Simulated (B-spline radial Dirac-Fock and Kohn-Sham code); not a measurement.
# Es⁷⁶⁺: scattering cross sections and density moments

System: einsteinium as Es⁷⁶⁺ in the configuration [Ar] 3d5.

The run's input, task.json:

```json
{"items": [{
  "Z": 99,
  "q": 76,
  "cfg": [[1, 0, 2], [2, 0, 2], [2, 1, 6], [3, 0, 2], [3, 1, 6], [3, 2, 5]],
  "A": 252,
  "rrms": 5.8505,
  "do": ["scatter"],
  "s": [0.0, 0.05, 0.06, 0.08, 0.1, 0.12, 0.16, 0.2, 0.25, 0.32, 0.41, 0.52, 0.66, 0.83, 1.06, 1.34, 1.7, 2.15, 2.73, 3.46, 4.38, 5.55, 7.04],
  "pz": [0, 0.1, 0.2, 0.3, 0.4, 0.5, 0.6, 0.8, 1.0, 1.2, 1.4, 1.6, 1.8, 2.0, 2.5, 3.0, 4.0, 5.0, 7.0, 10.0, 15.0, 20.0, 30.0, 40.0, 60.0, 100.0],
  "hv_scatter": [1000, 5000, 8047.8, 10000, 17479.3, 20000, 50000, 1000000]
}]}
```

Run with: `python xray_run.py task.json out`

Level of theory: configuration-average Dirac-Fock orbitals; a radial B-spline solver.

```
Sum of ⟨r⟩                          : 2.033 bohr
Sum of ⟨r²⟩                         : 0.2597 bohr²
Sum of ⟨1/r⟩                        : 672.82 per bohr
Langevin diamagnetic susceptibility : -0.206 × 10⁻⁶ cm³/mol
Lamb shielding (α²/3)Σ⟨1/r⟩         : 11940 ppm
```

Coherent scattering is the Thomson cross section weighted by f₀², without anomalous dispersion; incoherent scattering is Klein-Nishina weighted by S. The Lamb formula is the non-relativistic shielding expression. Electron correlation is left out. A dash stands where the photon energy is too low for the impulse approximation behind that column.

```
hν (keV)  coherent (b)  incoherent (b)  incoherent per electron (b)
       1         351.7               –                            –
       5         347.2               –                            –
  8.0478         339.9               –                            –
      10         333.7               –                            –
 17.4793         301.0               –                            –
      20         287.9               –                            –
      50         144.8               –                            –
    1000         1.199           4.640                        0.202
```

Values without a named source are computed, but for edge energies of neutral atoms, which are taken from tables.
